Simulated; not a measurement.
A nudged elastic band was laid between two geometries of Cl2GaHO + H4Si (10 atoms, charge 0, multiplicity 1).

All numbers below come from RKS BLYP-D4/def2-SVP.

```yaml
movable_images: 7
climbing_image: yes
spring: 5.0 eV/Å²
optimiser: quadratic models (default)
start_path: through a guess of the saddle point
force_threshold: 0.03 eV/Å
iteration_limit: 60
end_points: relaxed
```

Image 0:

```xyz
10
Properties=species:S:1:pos:R:3
Ga -0.021 -0.278 0.328
O -0.211 -1.273 1.816
H -1.151 -1.334 2.081
Cl 1.956 -0.166 -0.550
Cl -1.747 0.410 -0.805
Si 0.634 2.963 1.036
H 2.003 3.183 1.592
H 0.622 3.042 -0.452
H -0.358 3.910 1.636
H 0.202 1.571 1.458
```

Image 8:

```xyz
10
Properties=species:S:1:pos:R:3
Ga 0.235 0.628 0.031
O -0.042 -0.439 1.925
H -0.955 -0.763 1.731
Cl 1.752 -0.646 -0.915
Cl -1.853 -0.016 -0.474
Si 0.660 2.917 0.669
H 1.724 2.960 1.731
H 1.121 3.721 -0.510
H -0.587 3.538 1.232
H -0.127 0.128 2.720
```

Question: Which bonds break or form, and what moves?

Answer: Bonds broken: Si6–H10. Bonds formed: Ga1–Si6, O2–H10. Cl2GaHO + H4Si becomes Cl2GaH5OSi.

Question: What energy profile does the band end with?

Answer: The run converged. The highest image is number 4 of 0 to 8, 116.9 kJ/mol above the first end and 149.0 kJ/mol above the last; the last end lies 32.1 kJ/mol below the first. A vibrational analysis at the climbing image gives one clearly imaginary mode, 1186i cm⁻¹: a first-order saddle point. The orbitals stay closed-shell, which can raise the energy where a bond breaks towards radicals; this wasn't checked here.

```
image  path coordinate (Å)  energy (kJ/mol)  Si6–H10 (Å)  Ga1–Si6 (Å)  O2–H10 (Å)
    0                 0.00              0.0         1.52         3.38        2.90
    1                 0.53              1.2         1.52         3.37        2.73
    2                 1.06              8.6         1.51         3.29        2.41
    3                 1.59             47.2         1.55         3.00        1.92
    4                 2.12            116.9         1.84         2.71        1.37
    5                 2.72             29.6         2.35         2.49        1.01
    6                 3.32            -16.1         2.83         2.42        0.98
    7                 3.92            -31.1         3.31         2.41        0.98
    8                 4.52            -32.1         3.55         2.41        0.98
```

Question: What is the geometry of the highest image?

Answer: 
```xyz
10
Properties=species:S:1:pos:R:3
Ga 0.129 0.187 0.029
O -0.021 -0.381 1.889
H -0.942 -0.599 2.154
Cl 1.956 -0.454 -0.946
Cl -1.788 0.228 -1.001
Si 0.541 2.643 1.098
H 1.821 2.947 1.816
H 0.689 3.078 -0.335
H -0.605 3.410 1.689
H 0.149 0.970 1.747
```

Question: What are the harmonic wavenumbers there?

Answer: 1186i, 52, 97, 102, 122, 136, 197, 304, 350, 366, 395, 433, 472, 545, 721, 836, 899, 911, 1061, 1384, 2137, 2159, 2177, 3607 cm⁻¹.

The band took 12 iterations and of the order of 9 core-minutes.

Time of the run: 2.5 min on 4 threads of Arm Neoverse V1 (shared host), peak memory 0.2 GiB.
